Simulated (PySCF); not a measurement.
# Where the electron goes

Species: C₇H₁₃BO₂.
Cartesian coordinates in Å at the PBE0-D3(BJ)/def2-SVP level; atoms count from 1:
```
atom  x, y, z in Å
C1    -2.7398    0.6918   -1.1567
C2    -2.1670    0.5673    0.2465
C3    -0.7071    0.2043    0.2550
C4     0.1897   -0.0205    1.4929
C5     1.1321   -0.2532    0.2782
B6     2.6480   -0.6643    0.2636
O7     3.3682   -0.4927   -0.8741
O8     3.2702   -1.2112    1.3506
C9     0.4716    1.0013   -0.3553
C10   -0.0462   -1.0573   -0.3506
H11   -2.2152    1.4703   -1.7327
H12   -3.8084    0.9537   -1.1372
H13   -2.6378   -0.2532   -1.7127
H14   -2.2965    1.5159    0.7963
H15   -2.7233   -0.1965    0.8177
H16    0.3977    0.8651    2.1172
H17   -0.0520   -0.8998    2.1157
H18    4.2758   -0.7981   -0.7648
H19    2.6792   -1.2789    2.1063
H20    0.7104    1.9690    0.1161
H21    0.5164    1.0695   -1.4535
H22   -0.2911   -2.0212    0.1264
H23   -0.0398   -1.1434   -1.4487
```

Method used: TDDFT PBE0/def2-SVPD, vertical, gas phase, core orbitals frozen in the response in PySCF 2.14.0, density-fitted response routines.

Frontier orbitals with the atoms that hold most of them (Löwdin shares over 4%, at most four atoms; ? is withheld):

```csv
orbital,ε (eV),atoms
LUMO+2,0.91,"B6 24%, O8 14%, O7 13%, C5 9%"
LUMO+1,0.79,"C1 17%, C2 13%, H12 7%, H15 6%"
LUMO,0.09,?
HOMO,-7.81,?
HOMO-1,-8.60,"C3 20%, C9 17%, C10 16%, C2 10%"
HOMO-2,-8.69,"C4 21%, C3 19%, C9 11%, C10 10%"
HOMO-3,-8.94,"C5 26%, C9 19%, C10 16%, O7 6%"
```

**Question.** Which atoms hold the HOMO, and with what shares?

**Answer.** C5 (bonded to B and 3 C) 21%; C3 (bonded to 4 C) 15%; C2 (bonded to 2 C and 2 H) 13%; B6 (bonded to C and 2 O) 12%. By element: carbon 49% or more, boron 12%.

**Question.** Give the leading atoms of the LUMO.

**Answer.** B6 (bonded to C and 2 O) 41%; O8 (bonded to B and H) 14%; H19 (bonded to O) 9%; O7 (bonded to B and H) 9%. By element: boron 41%, oxygen 23%, hydrogen 9% or more.

**Question.** The HOMO–LUMO gap is 7.89 eV. Where does the response calculation put the lowest singlet, and from which orbitals?

**Answer.** S1 is at 6.93 eV (f = 0.015), 0.97 eV below the gap, made of HOMO→LUMO (98%). Without the coupling terms of the response equations the lowest excitation would equal the gap.

**Question.** One configuration dominates each of S1, S3, S5 and S6. Which, and how do the shares of the two leading atoms of either orbital change from the occupied to the empty one?

**Answer.** 
- S1 (6.93 eV, f 0.015), HOMO→LUMO (98%): C5 21% → at most 10%, C3 15% → at most 10%, B6 12% → 41%, O8 at most 13% → 14%
- S3 (7.63 eV, f 0.013), HOMO→LUMO+1 (83%): C5 21% → at most 7%, C3 15% → at most 7%, C1 at most 13% → 17%, C2 13% → 13%
- S5 (7.85 eV, f 0.036), HOMO-1→LUMO (91%): C3 20% → at most 10%, C9 17% → at most 10%, B6 at most 11% → 41%, O8 at most 11% → 14%
- S6 (7.90 eV, f 0.034), HOMO-2→LUMO (90%): C4 21% → at most 10%, C3 19% → at most 10%, B6 at most 11% → 41%, O8 at most 11% → 14%

One conformer stands for the species.


The TDDFT PBE0/def2-SVPD run behind this (23 atoms in its input) took 7.9 min of wall time on one thread of Arm Neoverse V2, with a peak memory of 1.4 GiB. The host was shared, so the time is rough.
